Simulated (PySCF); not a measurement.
Spin-orbit coupling and the electron affinity along the 6p block

Two-component X2C-1e calculated with PySCF 2.14: MP2 on generalised Hartree-Fock spinors (GMP2), with spin-orbit coupling off and on (screened by Boettger's factors); no Breit or QED terms. Values in eV; the references (photodetachment measurements) lie between the lowest levels. Elements whose determinants are no pure J levels are left out.

| element | configurations | spin-free | with spin-orbit | shift | reference |
| --- | --- | --- | --- | --- | --- |
| Tl (x2c-SVPall-2c with one added diffuse shell each of s, p type, [Kr] 4d10 4f14 frozen) | [Xe] 4f14 5d10 6s2 6p2 → [Xe] 4f14 5d10 6s2 6p1 | 0.179 | -0.004 | -0.182 | 0.320 |
| Pb (x2c-SVPall-2c with one added diffuse shell each of s, p type, [Kr] 4d10 4f14 frozen) | [Xe] 4f14 5d10 6s2 6p3 → [Xe] 4f14 5d10 6s2 6p2 | 1.159 | 0.370 | -0.790 | 0.357 |
| Bi (x2c-SVPall-2c with one added diffuse shell each of s, p type, [Kr] 4d10 4f14 frozen) | [Xe] 4f14 5d10 6s2 6p4 → [Xe] 4f14 5d10 6s2 6p3 | 0.253 | 0.528 | 0.276 | 0.942 |
| Po (x2c-SVPall-2c with one added diffuse shell each of s, p type, [Kr] 4d10 4f14 frozen) | [Xe] 4f14 5d10 6s2 6p5 → [Xe] 4f14 5d10 6s2 6p4 | 1.519 | 1.099 | -0.420 | n/a |
| At (x2c-SVPall-2c with one added diffuse shell each of s, p type, [Kr] 4d10 4f14 frozen) | [Rn] → [Xe] 4f14 5d10 6s2 6p5 | 2.873 | 2.131 | -0.742 | 2.416 |

The largest shift is at Pb, -0.790 eV, where spin-orbit coupling lowers the species with fewer electrons by more than the one with more (starting occupations 6p1/2^2 6p3/2^1 and 6p1/2^2).

What remains against the references is mostly the basis and correlation beyond MP2.
